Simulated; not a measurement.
CH$_{3}$BrF$_{2}$Sn (`[CH3][Sn]([F])([F])[Br]`). The species carries charge 0 and has multiplicity 1. Correlated methods include outer-core shells of Br, Sn, which these sets cover unevenly. Scalar relativity is left out up to krypton. Sn: def2 effective core potential.

Cartesian coordinates in Å:
```
C 0.6837 -0.1935 -1.0135
Sn -0.5169 0.1348 0.6883
F -1.6003 1.6853 0.4663
F -1.8000 -1.2575 0.8940
Br 0.6002 0.3726 2.8463
H 1.2611 -1.1042 -0.8646
H 0.0244 -0.2969 -1.8739
H 1.3477 0.6593 -1.1429
```

Give the diagnostics of a CCSD(T)/def2-TZVPP run (frozen core, the Gaussian-basis code of the program). (Best estimate.)

Computed: T1 = 0.0120, largest single amplitude 0.036, largest double 0.032, (T) share of the correlation energy 3.1 %, 9 CCSD cycles. The RHF solution is stable towards an unrestricted one. T1 lies under the customary mark of 0.02 for closed shells.
